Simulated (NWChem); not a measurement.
Species: C2HCl2 cation

```xyz
5

Cl     0.2599    -2.0800     0.0000
C     -0.2427    -0.6026     0.0000
C     -0.6789     0.6214     0.0000
Cl     0.3247     1.9804     0.0000
H     -1.7783     0.7561     0.0000
```
Atoms are numbered in this order, from 1.

Program: NWChem. Pople sets run with spherical d functions. Structure relaxed at the PBE0/def2-SVP level. GIAO values for the isolated, static molecule; σ is the absolute isotropic shielding, δ = σ(reference) − σ with the isolated reference molecule computed at the same levels (13C: tetramethylsilane, 1H: tetramethylsilane).

Task: What does the run give for B3LYP/6-31G*? Quantities: σ Cl1 (ppm); δ C2 (ppm); δ C3 (ppm); σ Cl4 (ppm); δ H5 (ppm).

Result: The σ Cl1 (ppm) is 86.2 and the δ C2 (ppm) is 420.4. The δ C3 (ppm) comes out as 89.9 and the σ Cl4 (ppm) comes out as 859.6. The δ H5 (ppm) is 9.73.
